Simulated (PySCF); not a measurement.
The scaffold cyclopropyl-X carries different groups X. All species are isolated molecules in the gas phase. One relaxed conformer stands for each flexible species; it need not be the lowest. Strings in code marks are SMILES.

These are M06-2X/def2-TZVP // B3LYP-D3(BJ)/def2-TZVP (PySCF) values and carry that method's errors. All candidates: neutral, multiplicity 1. Delta-SCF ions had no search for a lower state. 

- HOMO–LUMO gap: 10.99 eV
- vertical ionisation energy (Delta-SCF): 10.54 eV
- HOMO: -9.42 eV

### Question
Identify which member has these values.
A. `NC1CC1`
B. `C=CC1CC1` (C–C–C–C torsion 145°)
C. `[SiH3]C1CC1`
D. `CSC1CC1` (C–S–C–C torsion 76°)

### Answer
C, `[SiH3]C1CC1`. The others give `CSC1CC1` (C–S–C–C torsion 76°): 9.16 eV, 8.59 eV, -7.46 eV; `C=CC1CC1` (C–C–C–C torsion 145°): 9.31 eV, 9.05 eV, -8.00 eV; `NC1CC1`: 10.24 eV, 9.53 eV, -8.32 eV
